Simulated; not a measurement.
Isolated molecules relaxed with PBE0-D4/def2-TZVP; ΔE leaves out vibrations. CCSD(T)/CBS is the MP2 limit (def2-TZVPP, def2-QZVPP) plus CCSD(T) − MP2 in def2-TZVPP, frozen cores. This one scheme is used for every species. DFT in def2-TZVPP. One conformer a species, not always the lowest.

Consider the substitution at a C–C bond: `CC([SiH3])C=N` + `NBO` → `N=COBN` + `CC[SiH3]`.

```json
{"level": "PBE0-D4", "ΔE (kJ/mol)": "-7.6", "difference from CCSD(T)/CBS": "-7.5"}
{"level": "ωB97X-V", "ΔE (kJ/mol)": "-8.8", "difference from CCSD(T)/CBS": "-8.7"}
{"level": "B2PLYP", "ΔE (kJ/mol)": "-8.6", "difference from CCSD(T)/CBS": "-8.5"}
{"level": "PBE", "ΔE (kJ/mol)": "-11.0", "difference from CCSD(T)/CBS": "-10.9"}
{"level": "r2SCAN", "ΔE (kJ/mol)": "-10.5", "difference from CCSD(T)/CBS": "-10.4"}
{"level": "PBE0", "ΔE (kJ/mol)": "-9.6", "difference from CCSD(T)/CBS": "-9.5"}
{"level": "HF/def2-TZVPP", "ΔE (kJ/mol)": "-13.4", "difference from CCSD(T)/CBS": "-13.3"}
{"level": "MP2/def2-TZVPP", "ΔE (kJ/mol)": "2.2", "difference from CCSD(T)/CBS": "2.3"}
{"level": "SCS-MP2/def2-TZVPP", "ΔE (kJ/mol)": "0.2", "difference from CCSD(T)/CBS": "0.3"}
{"level": "CCSD/def2-TZVPP", "ΔE (kJ/mol)": "-1.9", "difference from CCSD(T)/CBS": "-1.8"}
{"level": "CCSD(T)/def2-TZVPP", "ΔE (kJ/mol)": "-1.7", "difference from CCSD(T)/CBS": "-1.6"}
{"level": "HF/def2-QZVPP", "ΔE (kJ/mol)": "-13.2", "difference from CCSD(T)/CBS": "-13.1"}
{"level": "MP2/def2-QZVPP", "ΔE (kJ/mol)": "3.2", "difference from CCSD(T)/CBS": "3.3"}
{"level": "SCS-MP2/def2-QZVPP", "ΔE (kJ/mol)": "1.3", "difference from CCSD(T)/CBS": "1.4"}
{"level": "MP2/CBS(def2)", "ΔE (kJ/mol)": "3.8", "difference from CCSD(T)/CBS": "3.9"}
{"level": "CCSD/CBS(def2)", "ΔE (kJ/mol)": "-0.2", "difference from CCSD(T)/CBS": "-0.1"}
{"level": "CCSD(T)/CBS", "ΔE (kJ/mol)": "-0.1", "difference from CCSD(T)/CBS": "0"}
```

Largest T1 diagnostic among the species: 0.014.

The D4 term adds +3.3 kJ/mol with B3LYP and +2.1 kJ/mol with PBE0; it sums over pairs of atoms, weighted by their polarisabilities, and B3LYP, whose exchange is more repulsive, gets the larger term. In def2-TZVPP, CCSD(T) changes the Hartree–Fock value by +11.6 kJ/mol (the triples alone add +0.2 kJ/mol) and MP2 changes it by +15.5 kJ/mol.

B3LYP here is the variant with VWN-RPA as its local correlation; programs differ in this.

CCSD(T)/CBS has its own doubt, a few kJ/mol and more with outer-core shells, so smaller differences from it don't rank the levels.

Wall-clock times of runs on species here (7 to 14 atoms): PBE0-D4/def2-TZVPP single point (4 runs), 1.8 to 3.6 s each on 2 to 4 threads; CCSD(T)/def2-QZVPP single point, 6.5 s on one NVIDIA H100 GPU, with 2 threads; wB97X-V/def2-TZVPP single point (4 runs), 3.9 to 11 s each on 2 to 4 threads; MP2/def2-QZVPP single point (3 runs), 26 to 34 s each on 2 to 4 threads; PBE0-D4/def2-TZVP vibrational analysis (3 runs), 62 s to 3 min each on 2 threads; CCSD(T)/def2-TZVPP single point (4 runs), 18 s to 4.3 min each on 2 to 4 threads. The processor was Arm Neoverse V1 (where recorded). Some hosts and some GPUs were shared, so the times are rough. The program was a development build.
